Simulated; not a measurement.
Reactions of `Cl[SiH2][GeH3]`.

Isolated molecules relaxed with PBE0-D4/def2-TZVP; ΔE leaves out vibrations. CCSD(T)/CBS adds triple-zeta CCSD(T) − MP2 to the extrapolated MP2 energy (def2 sets, frozen cores). This one scheme is used for every species. Elements past krypton have def2 core potentials. For Ga, Ge, Sn outer-core shells are correlated without core-valence functions, which leaves a few kJ/mol of doubt a bond. Scalar relativity is left out up to krypton. Each species was taken in one conformer, which may not be the lowest. Close contacts that the SMILES don't draw, and that count in the energies: Ga···O 2.32 Å in `C[CH](O)[GaH2]`; O···Ga 2.40 Å in `C[CH]([GaH2])O[SiH2][GeH3]`.

(1) Order these by ΔE at CCSD(T)/CBS, lowest first. (An estimate is asked.)
A. `Cl[SiH2][GeH3]` + `C[CH](O)[GaH2]` → `C[CH]([GaH2])O[SiH2][GeH3]` + HCl
B. `Cl[SiH2][GeH3]` + `BO` → `BO[SiH2][GeH3]` + HCl
C. `Cl[SiH2][GeH3]` + CH₃SH → `CS[SiH2][GeH3]` + HCl
D. `Cl[SiH2][GeH3]` + `O[SiH](O)S` → `O[SiH](O)S[SiH2]Cl` + GeH₄
E. `Cl[SiH2][GeH3]` + `N=C=S` → `S=C=[N][GeH3]` + `[SiH3]Cl`
F. `Cl[SiH2][GeH3]` + `[OH][SnH3]` → `Cl[SiH2][O][SnH3]` + GeH₄

Largest T1 diagnostic: 0.019, for `N=C=S`.

Results:

(1) F (-28.4 kcal/mol), D (-13.6 kcal/mol), E (-8.3 kcal/mol), A (+1.3 kcal/mol), B (+3.3 kcal/mol), C (+7.7 kcal/mol).

Wall times of runs on species here: PBE0-D4/def2-TZVP relaxation (16 runs), 0.65 s to 1.7 min each. They ran on 2 to 4 threads of various AMD EPYC, Arm Neoverse and Intel Xeon processors (where recorded), plus one NVIDIA H100 GPU for 3 of the runs. Some shared hosts and GPUs; development build.
